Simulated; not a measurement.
Values are calculated unless marked as measured or tabulated.
Coulomb parameter of the 3d shell of the nickel ion Ni3+ in the model configuration [Ar] 3d6 4s1, as a second difference U = [E(n + 0.5) + E(n - 0.5) - 2 E(n)] / (0.5)^2 with all orbitals relaxed. "Bare": the charge of the atom changes with n. "Screened": the 4s shell takes up the change at fixed total charge, which measures U(3d,3d) + U(4s,4s) - 2 U(3d,4s). Code: a radial shooting solver on a logarithmic mesh with Libxc functionals. Model: scalar-relativistic Kohn-Sham, PBE, spin-unpolarised, spherical densities, finite nucleus; Fermi nuclear charge, rms radius 3.7757 fm. Estimate both.

Answer. U(bare) = 21.320 eV, U(screened by 4s) = 5.574 eV, against the Slater integral F0(3d,3d) = 29.398 eV with frozen orbitals.

Time and hardware: 5 timed runs behind this took 0.09 s of wall time each, on one thread (processor not recorded).
